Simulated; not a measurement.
Reactions of CH$_{8}$ClNOSi$_{2}$, SMILES `CO[SiH2]N[SiH2]Cl`.

Gas-phase electronic energies from the program, PBE0-D4/def2-TZVP geometries. CBS: MP2 limit from def2 TZ/QZ plus the TZ coupled-cluster correction, frozen cores. This one scheme is used for every species. DFT in def2-TZVPP. Open shells (•) are unrestricted, without spin–orbit coupling. For Ga, Ge outer-core shells are correlated without core-valence functions, which leaves a few kJ/mol of doubt a bond. Scalar relativity is left out up to krypton. Each species was taken in one conformer, which may not be the lowest.

| reaction | CCSD(T)/CBS(def2) (kJ/mol) |
| --- | --- |
| `CO[SiH2]N[SiH2]Cl` + `CN[SiH](O)O` → `CN(C)[SiH](O)O` + `O[SiH2]N[SiH2]Cl` | ? |
| `CO[SiH2]N[SiH2]Cl` → `C[O]`• + `[SiH2]N[SiH2]Cl`• | 518 |
| `CO[SiH2]N[SiH2]Cl` + `[SiH3][CH2][GaH2]` → `[SiH3][SiH2]N[SiH2]Cl` + `CO[CH2][GaH2]` | 226 |
| `CO[SiH2]N[SiH2]Cl` + `F[SiH2][O][GeH3]` → `Cl[SiH2][O][GeH3]` + `CO[SiH2]N[SiH2]F` | 4 |
| `CO[SiH2]N[SiH2]Cl` + `N[SiH2]F` → `F[SiH2]N[SiH2]Cl` + `CO[SiH2]N` | 7 |
| `CO[SiH2]N[SiH2]Cl` → `[SiH3]N[SiH2]Cl` + `C=O` | ? |
| `CO[SiH2]N[SiH2]Cl` + NH₃ → `N[SiH2]N[SiH2]Cl` + CH₃OH | ? |
| `CO[SiH2]N[SiH2]Cl` + `CC[NH][AlH2]` → `CC[N](C)[AlH2]` + `O[SiH2]N[SiH2]Cl` | -20 |
| `CO[SiH2]N[SiH2]Cl` + `[SiH3]N[SiH2]Cl` → `[SiH3]N([SiH2]Cl)[SiH2]Cl` + `CO[SiH2]N` | 11 |
| `CO[SiH2]N[SiH2]Cl` + `C[SiH2]S[SiH3]` → `CO[SiH2]S[SiH3]` + `C[SiH2]N[SiH2]Cl` | 8 |

Question: Fill in the missing values. (Estimate.)

Answer: the program gave: `CO[SiH2]N[SiH2]Cl` + `CN[SiH](O)O` → `CN(C)[SiH](O)O` + `O[SiH2]N[SiH2]Cl`: -26.3 kJ/mol; `CO[SiH2]N[SiH2]Cl` → `[SiH3]N[SiH2]Cl` + `C=O`: +218.6 kJ/mol; `CO[SiH2]N[SiH2]Cl` + NH₃ → `N[SiH2]N[SiH2]Cl` + CH₃OH: +48.3 kJ/mol.

Largest T1 diagnostic: 0.019, for `C[O]`•.

Wall times of runs on species here (4 to 15 atoms): PBE0-D4/def2-TZVPP single point (26 runs), 0.35 to 8 s each on 2 to 4 threads, plus one NVIDIA H100 GPU for 4 of the runs; PBE0-D4/def2-TZVP vibrational analysis (18 runs), 4 s to 7.6 min each on 2 to 4 threads. They ran on various AMD EPYC, Arm Neoverse and Intel Xeon processors (where recorded). Some hosts and some GPUs were shared, so the times are rough. The program was a development build.
